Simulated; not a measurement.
Results of a calculation; reference values are marked as such.
Effect of the nuclear size on neutral francium, [Rn] 7s1. Code: a radial shooting solver on a logarithmic mesh with Libxc functionals. Model: Dirac Kohn-Sham, PBE, spin-unpolarised, spherical densities, finite nucleus; Fermi nuclear charge, rms radius 5.6951 fm. The rms radius is varied about that value; shifts are against it.

rms radius (fm)  total energy shift (eV)  density at nucleus (e/bohr^3)  1s1/2 shift (meV)  2s1/2 shift (meV)  5p1/2 shift (meV)  6s1/2 shift (meV)  6p1/2 shift (meV)  7s1/2 shift (meV)  7p1/2 (empty) shift (meV)
4.7155                             -70.7                      4.489e+06             -27800              -4440              0.301              -9.32               1.02             -0.432                      0.333
5.3534                             -25.4                      4.214e+06             -10000              -1600              0.105              -3.35              0.366             -0.155                      0.120
5.6951                                 0                      4.087e+06              0.000              0.000              0.000              0.000              0.000              0.000                      0.000
6.1906                              38.3                      3.921e+06              15000               2400             -0.152               5.04             -0.550              0.234                     -0.180
7.0334                               107                      3.678e+06              42100               6720             -0.406               14.1              -1.53              0.653                     -0.503

Slopes of the eigenvalues against <r^2> in GHz/fm^2, as finite differences over the two radii next to the reference (eigenvalue slopes, not the field-shift constants of lines): 1s1/2 627000, 2s1/2 100000, 5p1/2 -6.42, 6s1/2 210, 6p1/2 -22.9, 7s1/2 9.73, 7p1/2 (empty) -7.51.

Cost: 5 timed runs behind this needed 0.14 to 0.16 s of wall time each (median 0.15 s), on one thread (processor not recorded).
